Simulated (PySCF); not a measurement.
MoCp(NO)2F, C5H5FMoN2O2 (singlet state).
Bonds: Mo1–C2, Mo1–C3, Mo1–C4, Mo1–C5, Mo1–C6, Mo1–N12, Mo1–N14, Mo1–F16, C2–C3, C2–C6, C3–C4, C4–C5, C5–C6, N12–O13, N14–O15. Hydrogens: H7 on C2; H8 on C3; H9 on C4; H10 on C5; H11 on C6.

Computed by this run: PySCF 2.14.0, PBE0-D3(BJ)/def2-SVP geometry optimisation, gas phase, def2 core potentials past Kr; density fitting, grid level 1; the optimiser is geomeTRIC in internal coordinates, started from a GFN2-xTB structure with every atom displaced at random (about 0.03 Å).

Step 2: E = -16885.6558 eV
```
atom  x, y, z in Å  |  force x, y, z in eV/Å
Mo1    -0.0123   -0.1133   -0.9223   -0.195  -0.422  -0.973
C2     -1.3086    0.0408    1.1011    0.075   0.029   0.096
C3     -0.2584    1.0142    1.0938   -0.312   0.438   0.239
C4      0.9793    0.3544    1.0969    0.709  -0.023   0.680
C5      0.7247   -1.0500    1.1215   -0.045  -0.235   0.321
C6     -0.6837   -1.2306    1.1207    0.245   0.200   0.243
H7     -2.3846    0.2391    1.1773    0.274  -0.045  -0.227
H8     -0.3399    2.0925    1.2025   -0.298   0.124  -0.235
H9      1.9455    0.8549    1.2637   -0.255  -0.279  -0.373
H10     1.4754   -1.8263    1.2583   -0.013  -0.079  -0.246
H11    -1.1961   -2.1880    1.1259   -0.054  -0.102  -0.147
N12     1.4764   -0.0162   -1.9702   -0.098  -0.030   0.231
O13     2.4587    0.1202   -2.5779   -0.168   0.038   0.224
N14    -0.7788    1.1873   -1.8984    0.087   0.227  -0.004
O15    -1.2254    2.1270   -2.4119   -0.115   0.157   0.003
F16    -0.9067   -1.6400   -1.7147    0.162   0.002   0.168
```

Step 3: E = -16885.7894 eV
```
atom  x, y, z in Å  |  force x, y, z in eV/Å
Mo1    -0.0383   -0.1279   -0.9315   -0.209  -0.303  -0.014
C2     -1.2952    0.0473    1.0920    0.240  -0.016   0.123
C3     -0.2431    1.0290    1.0788   -0.578  -0.031  -0.002
C4      0.9880    0.3465    1.0980    0.775   0.178   0.232
C5      0.7333   -1.0580    1.1466   -0.420  -0.037   0.006
C6     -0.6776   -1.2300    1.1511    0.171   0.282  -0.047
H7     -2.3703    0.2422    1.0951    0.140   0.008  -0.037
H8     -0.3827    2.1096    1.0892    0.018   0.001  -0.063
H9      1.9794    0.8196    1.1470   -0.303  -0.159  -0.103
H10     1.4769   -1.8496    1.2137    0.031  -0.010  -0.082
H11    -1.2007   -2.1839    1.1163    0.001  -0.025  -0.016
N12     1.4635   -0.0272   -1.9227    0.504   0.160  -0.265
O13     2.4864    0.1393   -2.4594   -0.311  -0.058   0.259
N14    -0.7948    1.2088   -1.8743   -0.184   0.330   0.000
O15    -1.2640    2.1839   -2.3084    0.156  -0.192   0.075
F16    -0.8952   -1.6836   -1.6650   -0.033  -0.128  -0.067
```

Step 4: E = -16885.8158 eV
```
atom  x, y, z in Å  |  force x, y, z in eV/Å
Mo1    -0.0522   -0.1389   -0.9350   -0.127  -0.283   0.104
C2     -1.2899    0.0481    1.0972    0.154   0.023   0.059
C3     -0.2441    1.0300    1.0694   -0.224  -0.039  -0.039
C4      0.9974    0.3490    1.0928    0.095   0.086   0.002
C5      0.7293   -1.0543    1.1459   -0.068  -0.065  -0.029
C6     -0.6760   -1.2262    1.1594    0.037   0.126  -0.096
H7     -2.3613    0.2429    1.0860    0.002   0.034   0.008
H8     -0.3987    2.1083    1.0461    0.070   0.017  -0.001
H9      1.9871    0.8104    1.0981   -0.091  -0.023  -0.012
H10     1.4710   -1.8502    1.1857    0.026  -0.001  -0.024
H11    -1.2006   -2.1800    1.1180    0.023  -0.002   0.021
N12     1.4655   -0.0284   -1.9056    0.239   0.125  -0.140
O13     2.5059    0.1482   -2.4002   -0.160  -0.033   0.148
N14    -0.8051    1.2146   -1.8605   -0.078   0.119   0.002
O15    -1.2628    2.2038   -2.2725    0.096  -0.091   0.046
F16    -0.8998   -1.7114   -1.6584    0.007   0.007  -0.048
```

Step 5: E = -16885.8268 eV
```
atom  x, y, z in Å  |  force x, y, z in eV/Å
Mo1    -0.0650   -0.1529   -0.9366   -0.066  -0.225   0.149
C2     -1.2875    0.0504    1.1025    0.013  -0.010  -0.002
C3     -0.2475    1.0306    1.0580   -0.004   0.029  -0.021
C4      0.9963    0.3505    1.0805   -0.086  -0.031  -0.087
C5      0.7293   -1.0547    1.1375    0.042   0.037  -0.031
C6     -0.6742   -1.2227    1.1608   -0.033  -0.022  -0.063
H7     -2.3573    0.2483    1.0915   -0.042   0.015   0.022
H8     -0.3997    2.1090    1.0184    0.058   0.003   0.024
H9      1.9815    0.8097    1.0608    0.071   0.058   0.020
H10     1.4727   -1.8507    1.1615    0.000   0.016   0.009
H11    -1.1977   -2.1770    1.1233    0.004  -0.001   0.029
N12     1.4648   -0.0282   -1.8896   -0.027   0.048   0.001
O13     2.5187    0.1582   -2.3452    0.049   0.018   0.023
N14    -0.8120    1.2118   -1.8493    0.006  -0.017  -0.033
O15    -1.2512    2.2137   -2.2469    0.007   0.050   0.009
F16    -0.9054   -1.7302   -1.6609    0.006   0.030  -0.049
```

Question: Estimate the geometry and energy of step 6. (The exact step hangs on the optimiser's Hessian estimate; all steps are aligned on step 5, rigid shifts and turns removed.)

Answer: E = -16885.8339 eV, largest force 0.226 eV/Å
```
atom  x, y, z in Å  |  force x, y, z in eV/Å
Mo1    -0.0801   -0.1711   -0.9382   -0.048  -0.053   0.074
C2     -1.2872    0.0511    1.1074   -0.079  -0.030  -0.040
C3     -0.2495    1.0301    1.0457    0.136   0.061  -0.018
C4      0.9958    0.3517    1.0613   -0.172  -0.073  -0.099
C5      0.7290   -1.0536    1.1268    0.086   0.028  -0.033
C6     -0.6747   -1.2225    1.1617   -0.008  -0.025  -0.014
H7     -2.3566    0.2531    1.1031   -0.035  -0.006   0.025
H8     -0.3923    2.1095    0.9968    0.009  -0.005   0.028
H9      1.9786    0.8126    1.0213    0.105   0.062   0.033
H10     1.4747   -1.8475    1.1409   -0.007   0.002   0.027
H11    -1.1965   -2.1782    1.1355   -0.004   0.007   0.025
N12     1.4620   -0.0269   -1.8710   -0.201  -0.043   0.095
O13     2.5292    0.1758   -2.2837    0.177   0.065  -0.049
N14    -0.8179    1.2068   -1.8444    0.059  -0.129  -0.022
O15    -1.2341    2.2240   -2.2265   -0.027   0.096   0.004
F16    -0.9150   -1.7489   -1.6702    0.010   0.044  -0.036
```

The energy changes by -0.0071 eV. The first-order estimate −F·Δx gives -0.0097 eV and the mean of the old and new forces, exact on a quadratic surface, -0.0068 eV. The step makes an angle of 75° with the force vector and moves no atom by more than 0.065 Å.

What follows is the cost of the whole optimisation. Time: 3.7 min; peak memory 0.95 GiB. Hardware: one thread of an Intel Xeon 6975P-C (shared host).
